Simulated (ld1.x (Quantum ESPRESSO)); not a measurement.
LDA (PZ) TM dataset for samarium, scalar-relativistic all-electron reference.

* Element: samarium
* Generator: ld1.x (Quantum ESPRESSO) 7.5
* Type: norm-conserving Troullier–Martins (Kleinman–Bylander form)
* Functional: LDA (PZ)
* Relativity: scalar-relativistic
* Frozen core: [Xe]
* Valence charge: 8
* Reference configuration: 4f6 5d0 6s2 6p0
* Partial waves: 6s (bound): rc 3.25 bohr; 6p (bound, empty): rc 4.20 bohr; 5d (bound, empty): rc 3.40 bohr; 4f (bound): rc 1.00 bohr
* Local potential: all-electron potential smoothed inside 3.90 bohr (lloc = -2)
* Core correction: a·sin(br)/r model core, default radius (core density twice the valence density)

Problem. Does this generation succeed?

Solution. No. ld1.x (Quantum ESPRESSO) 7.5 stopped with "run_pseudo: Errors in PS-KS equation": the pseudo-atom solver did not find the valence states with the expected number of nodes, which is the usual sign of a ghost state.

The calculation behind this lasted 0.44 s of wall time on one thread (processor not recorded).
